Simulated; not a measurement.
Q: These are the eigenvalues of the occupied orbitals of an atom or ion with whole-number occupations (eV). All-electron calculation, scalar-relativistic Kohn-Sham, revPBE, spin-polarised, spherical densities, finite nucleus; Fermi nuclear charge, rms radius of each element as measured or else 0.836 A^(1/3) + 0.57 fm. Program: a radial shooting solver on a logarithmic mesh with Libxc functionals.

orbital  eigenvalue
1s down   -174171.3
1s up     -174171.3
2s up     -34861.29
2s down   -34861.15
2p up     -26870.75
2p down   -26870.63
3s up     -9273.193
3s down   -9273.151
3p up     -7128.644
3p down   -7128.600
3d up     -5722.189
3d down   -5722.099
4s up     -2618.630
4s down   -2618.525
4p up     -1923.462
4p down   -1923.370
4d up     -1387.632
4d down   -1387.519
4f up     -874.8893
4f down   -874.7824
5s up     -680.9883
5s down   -680.7252
5p up     -452.5558
5p down   -452.3375
5d up     -261.3393
5d down   -261.1359
6s up     -147.8826
6s down   -146.6956
6p up      -90.3191
6p down    -87.9463
5f up      -86.0748
5f down    -85.5356
6d up      -45.4679

Which element is it, and in what charge state? The configuration may be excited. Open shells, if any, are filled with parallel spins first.

A: Z = 108, hassium, charge +4: Hs4+ in [Rn] 5f14 6d4. The list shows which subshells hold electrons but not how many an open one holds; the 1s level, -6400.7 hartree, gives Z - s = 113.1 by -(Z - s)^2/2, which with screening and relativity narrows Z to a few neighbours, and the depths of the outer levels then fix element, charge and occupations together.

Time and hardware: the run behind this took 0.27 s of wall time on one thread (processor not recorded).
